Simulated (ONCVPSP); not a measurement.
# Plane-wave convergence, ONCV potential for calcium

```json
{"Element": "calcium (Ca)", "Generator": "ONCVPSP 4.0.1", "Type": "optimised norm-conserving Vanderbilt (ONCV)", "Functional": "PBE", "Relativity": "scalar-relativistic", "Frozen core": "[Ne]", "Valence charge": "10", "Reference configuration": "3s2 3p6 4s1 (charge +1)", "Partial waves": "3s+4s: rc 1.95 bohr, ncon 4, nbas 7, qcut 6.2 1/bohr, 2 projectors; 3p: rc 1.95 bohr, ncon 5, nbas 10, qcut 8.1 1/bohr, 2 projectors, debl 2.4 Ha; d scattering state at 0.05 Ha: rc 2.10 bohr, ncon 4, nbas 8, qcut 3.8 1/bohr, 2 projectors, debl 1.8 Ha; f scattering state at 0.04 Ha: rc 1.70 bohr, ncon 4, nbas 9, qcut 6.5 1/bohr, 2 projectors, debl 3 Ha", "Local potential": "polynomial inside 1.70 bohr (lpopt 5, dvloc0 3 Ha)", "Core correction": "Teter function, fcfact 4.25, rcfact 1.6"}
```

In the d channel the program set the typed energies aside and used -0.306, 1.494 Ha.

**Question.** For each optimised wave give the share of its norm inside rc, the residual kinetic energy above qcut (Ha) and the cutoffs (Ha) for errors of 10, 1, 0.1 and 0.01 mHa per electron.

**Answer.**

```json
{"wave": "3s", "norm inside rc": "0.951", "residual KE": "1.5e-06", "10 mHa": "4.2", "1 mHa": "11.6", "0.1 mHa": "14.9", "0.01 mHa": "17.2"}
{"wave": "4s", "norm inside rc": "0.066", "residual KE": "3.7e-06", "10 mHa": "3.3", "1 mHa": "10.3", "0.1 mHa": "14.8", "0.01 mHa": "17.9"}
{"wave": "3p", "norm inside rc": "0.901", "residual KE": "1.6e-08", "10 mHa": "11.0", "1 mHa": "14.8", "0.1 mHa": "18.0", "0.01 mHa": "20.8"}
{"wave": "p projector 2", "norm inside rc": "0.125", "residual KE": "7.7e-09", "10 mHa": "10.2", "1 mHa": "14.0", "0.1 mHa": "17.2", "0.01 mHa": "19.7"}
{"wave": "d projector 1", "norm inside rc": "0.637", "residual KE": "1.0e-01", "10 mHa": "32.2", "1 mHa": "52.3", "0.1 mHa": "67.1", "0.01 mHa": "95.1"}
{"wave": "d projector 2", "norm inside rc": "0.175", "residual KE": "3.2e-01", "10 mHa": "19.8", "1 mHa": "56.3", "0.1 mHa": "67.7", "0.01 mHa": "75.5"}
{"wave": "f projector 1", "norm inside rc": "0.001", "residual KE": "1.9e-07", "10 mHa": "0.9", "1 mHa": "2.3", "0.1 mHa": "6.4", "0.01 mHa": "12.5"}
{"wave": "f projector 2", "norm inside rc": "0.143", "residual KE": "1.0e-03", "10 mHa": "15.3", "1 mHa": "21.2", "0.1 mHa": "38.9", "0.01 mHa": "123.9"}
```

The occupied waves need 15 Ha and 18 Ha for 1 and 0.1 mHa. Rows with under 1 % of the norm inside rc give no meaningful cutoff. The cutoffs count occupied waves only; projector 2 of the d channel, the hardest unoccupied one, needs 56 Ha at the loose tolerance.

Time and hardware: the ONCVPSP run behind this took 3.9 s on one thread (processor not recorded).
